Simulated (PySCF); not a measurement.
## Peak assignment

Mapped SMILES: `[CH2:1]=[CH:2][Si@H:3]([NH:4][CH3:5])[C:6](=[CH2:7])[O:8][SiH3:9]`. Each H is labelled by its parent atom. Ha(C1), Ha(C7) are cis to Si3; Hb(C1), Hb(C7) are trans to Si3.

Non-relativistic Hamiltonian, in vacuum, fast rotation and ring inversion assumed for equivalent nuclei, one computed conformer. NMR shieldings at PBE0/pcSseg-1/GIAO; geometry: GFN2-xTB; PySCF 2.14.

References, each an isolated molecule treated in the same way: 13C, 1H vs TMS.

Q: Assign these signals to the numbered atoms. 13C{1H} NMR (computed): δ 169.7 (C), 146.4 (CH), 146.0 (CH2), 106.6 (CH2), 30.7 (CH3).

A: 
| δ (ppm) | atoms | environment | reason |
| --- | --- | --- | --- |
| 169.7 | C6 | alkene carbon bearing oxygen | an sp2 carbon further deshielded by the attached heteroatom |
| 146.4 | C2 | alkene CH | an sp2 carbon of a C=C bond |
| 146.0 | C1 | terminal =CH2 carbon | an sp2 carbon of a C=C bond |
| 106.6 | C7 | β carbon of an enol-ether or enamine type C=C | the O or N lone pair pushes π density onto this β carbon and shields it |
| 30.7 | C5 | methyl carbon bonded to N | pulled downfield by the heteroatom |

C2 and C1 lie closer than the usual error of such a calculation, so a measured spectrum could show them in the other order.

Q: Assign these signals to the numbered atoms. 1H NMR (500 MHz, computed): δ 6.60 (m, 1H), 6.48 (m, 1H), 6.34 (m, 1H), 5.21 (d, 1H), 4.99 (br s, 1H), 4.95 (s, 3H), 4.71 (br s, 1H), 2.77 (s, 3H), 0.62 (br s, 1H).

A: 
| δ (ppm) | atoms | environment | reason |
| --- | --- | --- | --- |
| 6.60 | Hb(C1) | hydrogen on a terminal =CH2 carbon | attached to an sp2 carbon and in the plane of the double bond |
| 6.48 | H(C2) | hydrogen on an alkene CH | olefinic region |
| 6.34 | Ha(C1) | hydrogen on a terminal =CH2 carbon | olefinic region |
| 5.21 | H(Si3) | hydrogen on a silicon bonded to 2 C, N | – |
| 4.99 | Hb(C7) | hydrogen on a β carbon of an enol-ether or enamine type C=C | lone-pair donation from O or N shields it, upfield of ordinary alkene protons |
| 4.95 | H(Si9) | hydrogen on a silicon bonded to O | – |
| 4.71 | Ha(C7) | hydrogen on a β carbon of an enol-ether or enamine type C=C | lone-pair donation from O or N shields it, upfield of ordinary alkene protons |
| 2.77 | H(C5) | hydrogen on a methyl carbon bonded to N | its carbon carries N, which withdraws density |
| 0.62 | H(N4) | hydrogen on a nitrogen bonded to C, Si | exchangeable; this is the value without hydrogen bonding to other molecules |

Hb(C7) and H(Si9) lie closer than the usual error of such a calculation, so a measured spectrum could show them in the other order.

Exchangeable OH/NH protons stand at their gas-phase positions; hydrogen bonding in a real sample shifts them, mostly to higher δ. Shifts are as computed. Against solution values, carbons near 30 ppm lie about +3 ppm off and those near 130 ppm about +5 ppm. Of 1211 compounds with measured shifts, 218 miss one by over three times the rms of a fit or turn the order of signals round; such compounds aren't used in these exercises. Multiplicities follow the n + 1 count of equivalent neighbours, as no J values were calculated; m marks all less simple cases, F and P coupling included.

The PBE0/pcSseg-1 NMR shielding run behind this (22 atoms in its input) took 56 s on one thread of Arm Neoverse V1, with a peak memory of 1.1 GiB. The host was shared with other jobs, which can slow a run.
